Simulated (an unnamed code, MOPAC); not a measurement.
C8H23N3Sn, SMILES `[CH2](C)[Sn]([N](C)C)([N](C)C)[N](C)C`, neutral singlet in the gas phase. In the def2 sets core potentials replace the inner electrons of Sn.

Z-matrix (Å, degrees):
```
Sn
N 1 2.0300
C 2 1.4349 1 121.22
H 3 1.1024 2 111.15 1 -21.15
H 3 1.1092 4 106.86 2 121.71
H 3 1.1117 4 107.06 5 113.98
C 2 1.4365 3 114.63 4 178.15
H 7 1.1011 2 110.16 3 178.77
H 7 1.1092 8 107.60 2 -121.59
H 7 1.1120 8 107.73 9 -114.63
N 1 2.0369 2 111.43 3 -80.04
C 11 1.4347 1 122.10 2 161.86
H 12 1.1023 11 111.11 1 -23.49
H 12 1.1091 13 106.75 11 121.49
H 12 1.1129 13 107.08 14 113.80
C 11 1.4364 12 114.65 13 177.32
H 16 1.1014 11 110.63 12 -176.56
H 16 1.1088 17 106.98 11 -121.14
H 16 1.1123 17 107.40 18 -114.32
N 1 2.0420 2 101.26 3 166.46
C 20 1.4354 1 120.47 2 143.11
H 21 1.1015 20 110.45 1 -23.74
H 21 1.1089 22 107.14 20 121.20
H 21 1.1126 22 107.49 23 114.25
C 20 1.4360 21 114.75 22 179.35
H 25 1.1021 20 110.69 21 -176.89
H 25 1.1090 26 106.86 20 -121.10
H 25 1.1128 26 107.61 27 -114.06
C 1 2.1535 2 108.91 3 41.92
H 29 1.1013 1 107.33 2 178.92
H 29 1.1017 30 106.58 13 -70.42
C 29 1.5230 30 111.48 31 -122.14
H 32 1.1012 29 111.76 30 -178.85
H 32 1.1012 33 106.99 29 -122.63
H 32 1.1024 33 107.40 34 -114.82
```
Charge 0, spin multiplicity 1.

All levels are single points at this geometry (PBE0-D3(BJ)/def2-SVP); Pople sets use spherical d functions. Orbital energies aren't observables, and empty levels follow the basis.

PM3 in MOPAC gives HOMO (eV) = -8.43.

Question: Estimate the HOMO (eV) from each of these levels: CAM-B3LYP-D3(BJ)/def2-SVP in the unnamed code; PBE-D3(BJ)/def2-SVP in the unnamed code; PBE0-D3(BJ)/def2-SVP in the unnamed code; AM1 in MOPAC; PM6 in MOPAC; PM7 in MOPAC.

Answer: 
```json
[
 {"level": "CAM-B3LYP-D3(BJ)/def2-SVP in the unnamed code", "HOMO (eV)": "-6.92"},
 {"level": "PBE-D3(BJ)/def2-SVP in the unnamed code", "HOMO (eV)": "-4.26"},
 {"level": "PBE0-D3(BJ)/def2-SVP in the unnamed code", "HOMO (eV)": "-5.58"},
 {"level": "AM1 in MOPAC", "HOMO (eV)": "-8.08"},
 {"level": "PM6 in MOPAC", "HOMO (eV)": "-7.49"},
 {"level": "PM7 in MOPAC", "HOMO (eV)": "-7.21"}
]
```
